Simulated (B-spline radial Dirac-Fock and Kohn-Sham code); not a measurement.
# Magnetic form factor of the 4d shell of Fr⁴⁴⁺

System: the Fr⁴⁴⁺ ion in the configuration [Kr] 4d7.

Input of the calculation (task.json; shells as n, l, electrons):

```json
{"items": [{
  "Z": 87,
  "q": 44,
  "cfg": [[1, 0, 2], [2, 0, 2], [2, 1, 6], [3, 0, 2], [3, 1, 6], [3, 2, 10], [4, 0, 2], [4, 1, 6], [4, 2, 7]],
  "A": 223,
  "rrms": 5.6951,
  "do": ["scatter"],
  "s": [0.0, 0.05, 0.1, 0.15, 0.2, 0.25, 0.3, 0.35, 0.4, 0.45, 0.5, 0.6, 0.7, 0.8, 0.9, 1.0, 1.1, 1.2, 1.4, 1.6, 1.8, 2.0, 2.5, 3.0, 3.5, 4.0, 5.0, 6.0],
  "pz": [0, 0.1, 0.15, 0.21, 0.31, 0.45, 0.65, 0.94, 1.4, 2.0, 2.9, 4.2, 6.1, 8.9, 13.0, 19.0, 27.0, 39.0, 57.0, 83.0, 120.0],
  "hv_scatter": [2000, 8047.8, 10000, 20000, 30000, 50000, 500000, 1000000]
}]}
```

Command: `python xray_run.py task.json out`

Calculated with a radial finite-basis atomic code, using relativistic Hartree-Fock (Dirac-Fock) wave functions, averaged over the configuration. ⟨j_K⟩ is the integral of the 4d radial density with the spherical Bessel function j_K(4πsr), s = sin θ/λ.

| s (Å⁻¹) | ⟨j0⟩ | ⟨j2⟩ | ⟨j4⟩ |
| --- | --- | --- | --- |
| 0 | 1.0000 | 0.0000 | 0.0000 |
| 0.05 | 0.9976 | 0.0010 | 0.0000 |
| 0.1 | 0.9903 | 0.0039 | 0.0000 |
| 0.15 | 0.9782 | 0.0087 | 0.0000 |
| 0.2 | 0.9616 | 0.0153 | 0.0001 |
| 0.25 | 0.9405 | 0.0235 | 0.0002 |
| 0.3 | 0.9153 | 0.0333 | 0.0004 |
| 0.35 | 0.8864 | 0.0444 | 0.0008 |
| 0.4 | 0.8539 | 0.0567 | 0.0013 |
| 0.45 | 0.8184 | 0.0699 | 0.0020 |
| 0.5 | 0.7802 | 0.0839 | 0.0029 |
| 0.6 | 0.6976 | 0.1129 | 0.0057 |
| 0.7 | 0.6097 | 0.1420 | 0.0100 |
| 0.8 | 0.5201 | 0.1693 | 0.0158 |
| 0.9 | 0.4321 | 0.1932 | 0.0232 |
| 1 | 0.3486 | 0.2125 | 0.0322 |
| 1.1 | 0.2719 | 0.2264 | 0.0426 |
| 1.2 | 0.2038 | 0.2342 | 0.0539 |
| 1.4 | 0.0969 | 0.2323 | 0.0778 |
| 1.6 | 0.0299 | 0.2100 | 0.1002 |

Radial moments of the shell: ⟨r²⟩ = 0.1326, ⟨r⁴⟩ = 0.02574, ⟨r⁶⟩ = 0.006582 in powers of bohr.
